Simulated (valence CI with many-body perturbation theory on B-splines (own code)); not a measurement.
## U+: calculated level list

Calculated by relativistic CI+MBPT: five valence electrons over a frozen Dirac-Fock core [Rn], radial functions for each j: 7 s, 7 p, 7 d, 7 f, 4 g, 2 h, with the one-electron correlation potential Σ1 (screened to all orders), the two-electron term Σ2, the three-electron term Σ3, Breit, model QED; the open f shell's mean field enters the energy denominators; selected single and double excitations, second order for the rest, scaled by the run's own slope (own B-spline code, finite nucleus).

With an open or low-lying f shell, different configurations can be misplaced against each other by up to about 5,000 cm⁻¹. Among the levels kept, up to 940 cm⁻¹ of a level comes from second order outside the variational space, and about a tenth of that is noise between levels of different J, which matters for small intervals. The lowest computed level is not the ground level that NIST lists (4I°9/2, for many ions itself from theory). Only levels of the ground parity were solved; by the run's estimate the other parity begins above the list, which can be wrong where configurations are misplaced.

Levels 1 to 6 of 6, with energies above the lowest level, 5f3 6d 7s 6L°_11/2. "Leading %" is the weight of the configuration and term that name the level; weights of strongly mixed levels are sums over their largest components and can fall short. In the jj column 3d3/2^4 stands for four electrons in 3d with j = 3/2.

```json
{"No.": "1", "Configuration": "5f3 6d 7s", "Term": "6L°", "J": "11/2", "E (cm⁻¹)": "0.0", "Leading %": "74", "Leading jj": "5f5/2^3 6d3/2 7s (76 %)", "Second component": "19 % 5f3 6d 7s 4K°"}
{"No.": "2", "Configuration": "5f3 7s2", "Term": "4I°", "J": "9/2", "E (cm⁻¹)": "390", "Leading %": "58", "Leading jj": "5f5/2^3 7s^2 (59 %)", "Second component": "12 % 5f3 6d 7s 6K°"}
{"No.": "3", "Configuration": "5f3 6d 7s", "Term": "6K°", "J": "9/2", "E (cm⁻¹)": "764", "Leading %": "57", "Leading jj": "5f5/2^3 6d3/2 7s (56 %)", "Second component": "18 % 5f3 6d 7s 4I°"}
{"No.": "4", "Configuration": "5f3 6d 7s", "Term": "6L°", "J": "13/2", "E (cm⁻¹)": "1379", "Leading %": "39", "Leading jj": "5f5/2^3 6d3/2 7s (64 %)", "Second component": "26 % 5f3 6d 7s 4L°"}
{"No.": "5", "Configuration": "5f3 6d 7s", "Term": "6K°", "J": "11/2", "E (cm⁻¹)": "2119", "Leading %": "43", "Leading jj": "5f5/2^3 6d3/2 7s (64 %)", "Second component": "19 % 5f3 6d 7s 4K°"}
{"No.": "6", "Configuration": "5f3 6d2", "Term": "6M°", "J": "13/2", "E (cm⁻¹)": "3551", "Leading %": "45", "Leading jj": "5f5/2^3 6d3/2^2 (55 %)", "Second component": "19 % 5f3 6d 7s 6L°"}
```

Names give the largest LS component (configuration and term), which can be under half, so a name can repeat, a term be missing and a line seem to break the LS rules; names also repeat where a configuration has a term twice.

Where two levels of one J and parity lie close, their mixing, g and order are uncertain.

The ionisation energy to 5f4 5I_4 of the next ion comes out as 11.653 eV (NIST: 11.6 ± 0.4 eV (measured)). All 6 levels together are meant to be complete up to 4221 cm⁻¹.

The calculation behind this took 26 min of wall time on one thread of Intel Xeon at 2.3 GHz. The host was shared, so the time is rough.
